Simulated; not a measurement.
Two members of one family (Series InH2X), computed with an electronic-structure code in the gas phase; def2 core potentials for In, no spin–orbit coupling. The two geometries come from different levels. Binding counts from free atoms in the multiplicity of their measured ground term, without zero-point energy. A dash marks a value that wasn't run or was left out as unsound. The structures are stationary points that may keep the symmetry of their start. Remarks come from the PBE and PBE0 runs and from stability tests at other levels; not every state was tested. HOMO above LUMO (over both spins in singlets and doublets, within one spin in higher multiplets; at PBE or PBE0), or a gap under 0.15 eV within one spin, warns that the state may not be the lowest or that an electron is smeared out.

First: InH2(CN) (singlet, charge 0, PBE-D4/def2-TZVP geometry).

```tsv
atom	x (Å)	y (Å)	z (Å)
In1	-0.4109	0.4497	-0.5393
H2	0.1139	0.2456	-2.1593
H3	-1.6351	1.4295	0.1528
C4	0.6687	-0.7422	0.8859
N5	1.2634	-1.3825	1.6599
```

```
                 level  HOMO (eV)  LUMO (eV)  gap (eV)  vertical IE (eV)  vertical triplet (eV)  binding per atom (eV)
      PBE-D4/def2-TZVP      -7.75      -3.38      4.37             10.77                   4.35                   3.44
      PBE0-D4/def2-SVP      -8.91      -2.56      6.34                 –                      –                   3.31
     PBE0-D4/def2-TZVP      -8.99      -2.63      6.35             11.11                   4.71                   3.32
CAM-B3LYP-D4/def2-TZVP     -10.37      -1.83      8.54                 –                      –                   3.35
     LC-ωPBE/def2-TZVP     -11.76      -0.66     11.10                 –                      –                   3.35
```

Remarks: gap within one spin near zero at PBE or PBE0 (+1 doublet), gap within one spin near zero at PBE or PBE0 (triplet).

Second: InH2(NCS) (singlet, charge 0, r2SCAN-D4/def2-SVP geometry).

```csv
atom,x (Å),y (Å),z (Å)
In1,-0.798,-1.242,-0.262
H2,-1.848,-0.995,-1.580
H3,-0.396,-2.475,0.843
N4,0.326,0.457,0.105
C5,0.946,1.463,0.310
S6,1.771,2.792,0.584
```

Task: What does the change do? Estimate second minus first.

Result: 
| level | Δ HOMO (eV) | Δ LUMO (eV) | Δ gap (eV) | Δ vertical IE (eV) | Δ vertical triplet (eV) | Δ binding per atom (eV) |
| --- | --- | --- | --- | --- | --- | --- |
| PBE-D4/def2-TZVP | 2.07 | 0.33 | -1.74 | -2.07 | -0.95 | 0.08 |
| PBE0-D4/def2-SVP | 2.27 | 0.25 | -2.03 | – | – | 0.07 |
| PBE0-D4/def2-TZVP | 2.24 | 0.26 | -1.99 | -2.32 | -1.08 | 0.06 |
| CAM-B3LYP-D4/def2-TZVP | 2.42 | 0.22 | -2.20 | – | – | 0.01 |
| LC-ωPBE/def2-TZVP | 2.53 | 0.15 | -2.38 | – | – | -0.01 |

Wall time of the runs: PBE0-D4/def2-SVP single point (2 runs, 5 to 6 atoms), 0.5 to 0.85 s each; LC-wPBE/def2-TZVP single point (2 runs, 5 to 6 atoms), 0.8 to 1.6 s each; CAM-B3LYP-D4/def2-TZVP single point (2 runs, 5 to 6 atoms), 0.9 to 1.9 s each; PBE-D4/def2-TZVP relaxation (5 atoms), 2.2 s; PBE-D4/def2-TZVP single point (6 runs, 5 to 6 atoms), 0.55 to 5.5 s each; PBE0-D4/def2-TZVP single point (6 runs, 5 to 6 atoms), 1 to 9.5 s each; r2SCAN-D4/def2-SVP relaxation (6 atoms), 9 s. They ran on 4 threads of Arm Neoverse V2. Launch command: `dft run in.yaml --threads 4 --pin off --events-out ev --progress --plain --max-ram 3916MiB`. Each time covers all that its run computed. The hosts were shared, so the times are rough. The program was a development build.
